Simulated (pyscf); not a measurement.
## Insertion: HO–SiH: [singlet] + HO–SiH₃ → HO–SiH₂–SiH₂–OH

Gas phase, singlet surface, charge 0. Bonds broken: Si6–H8. Bonds formed: Si2–Si6, Si2–H8. PySCF, gas phase, ωB97X-D3(BJ)/def2-SVP geometries. Correlated levels are frozen-core, on RHF or UHF. ΔMP2 is the change of the MP2 total energy from the triple- to the quadruple-zeta basis.

Transition state (Å):

```xyz
10

O     -1.8854    -1.8448    -0.9725
Si    -1.5848    -0.7291     0.2369
H     -2.7435    -1.8174    -1.4097
H     -2.9100    -0.1965     0.7242
O      1.4389     0.3155    -0.0270
Si    -0.0363     1.0880    -0.0487
H      1.4442    -0.4801     0.5197
H     -1.5453     0.7600    -0.7038
H      0.1994     2.0916    -1.1217
H     -0.5121     1.7552     1.1954
```

One imaginary mode, 377i cm⁻¹; descent along it reached the two sides named, in the forms told below.

```
bond     change  reactant side (Å)  saddle  product side
-------  ------  -----------------  ------  ------------
Si6–H8   breaks              1.523   1.677           3.3
Si2–Si6   forms                2.9   2.404         2.342
Si2–H8    forms              2.084   1.762         1.496
```

Electronic energies relative to the separated reactants (kcal/mol):

```tsv
level	barrier	reaction energy	reverse barrier
ωB97X-D3(BJ)/def2-TZVP	-5.4	-46.8	41.4
PBE/def2-TZVP	-7.4	-40.4	33.0
r²SCAN/def2-TZVP	-8.3	-44.8	36.5
B3LYP-D3(BJ)/def2-TZVP	-1.1	-39.6	38.5
PBE0-D3(BJ)/def2-TZVP	-7.7	-44.9	37.2
M06-2X/def2-TZVP	-0.8	-40.1	39.3
ωB97M-D3(BJ)/def2-TZVP	0.3	-37.4	37.7
HF/def2-TZVP	14.7	-35.3	50.0
MP2/def2-QZVPP	-1.9	-42.3	40.4
CCSD/def2-TZVPP	3.2	-37.9	41.1
CCSD(T)/def2-TZVPP	0.6	-38.7	39.4
CCSD(T)/def2-TZVPP + ΔMP2(QZVPP)	-0.2	-39.7	39.5
```

With CCSD(T)/def2-TZVPP + ΔMP2(QZVPP) energies and thermal terms (ideal gas, 1 atm, RRHO with modes under 100 cm⁻¹ raised to 100, one conformer, R ln 2 for chiral ones without a mode under 150 cm⁻¹), in kcal/mol:

```json
[
 {"T (K)": "298", "ΔH‡": "0.2", "ΔG‡": "12.4", "ΔH": "-37.6", "ΔG": "-25.8"},
 {"T (K)": "600", "ΔH‡": "0.6", "ΔG‡": "24.7", "ΔH": "-36.8", "ΔG": "-14.2"},
 {"T (K)": "900", "ΔH‡": "1.2", "ΔG‡": "36.6", "ΔH": "-35.8", "ΔG": "-3.1"},
 {"T (K)": "1200", "ΔH‡": "1.8", "ΔG‡": "48.3", "ΔH": "-34.7", "ΔG": "+7.7"}
]
```

On the reactant side the descent ends in a bound adduct, 8.3 kcal/mol under the separated species and 2.9 kcal/mol under the saddle at ωB97X-D3(BJ)/def2-TZVP. At ωB97X-D3(BJ)/def2-TZVP, PBE, r²SCAN, B3LYP-D3(BJ), PBE0-D3(BJ), M06-2X, MP2 and CCSD(T)/def2-TZVPP + ΔMP2(QZVPP) (there by only 0.2 kcal/mol) the saddle lies under the separated reactants, which points to a path from their complex (located at ωB97X-D3(BJ) alone). HO–SiH₂–SiH₂–OH lies 35.4 kcal/mol over its isomer HO–SiH₂–O–SiH₃ (electronic energy, ωB97M-D3(BJ)/def2-TZVP). One saddle was located; it need not be the lowest between these sides. The CCSD(T) − MP2 part came from the unnamed code, without density fitting, on the same reference.
